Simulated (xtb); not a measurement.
H3BN, charge +1, singlet, at a GFN2-xTB geometry (a state made from the parent by changing its charge). Base run: GFN2-xTB (xtb 6.7.1).

xtb was given this input:
```
$ xtb mol.xyz --gfn 2 --chrg 1 --uhf 0 --json

# file mol.xyz
5

B      0.77274276    -0.10346792    -0.02056423
N     -0.50925005     0.06818704     0.01355216
H      1.91224049    -0.25604321    -0.05088855
H     -0.99314779     0.95635686     0.18809375
H     -1.21805614    -0.66028335    -0.12924918
```

Each row names what was changed in the base input (with any setting that the change needs).

| change | ΔE vs base (eV) | SCF cycles |
|---|---|---|
| base | 0.00 | 11 |
| charge = 1; multiplicity = 5 | 13.73 | 11 |
| charge = 3; multiplicity = 1 | 58.37 | 41 |
| charge = 2; multiplicity = 4 | 30.46 | 13 |
| charge = 0; multiplicity = 2 | -10.09 | 10 |
| charge = 1; multiplicity = 3 | 5.56 | 17 |
| charge = 2; multiplicity = 2 | 24.71 | 22 |

All states are at the same geometry, so the differences are vertical. In GFN-xTB differences between charges lack an empirical shift and aren't ionisation energies, and spin states lack spin polarisation.
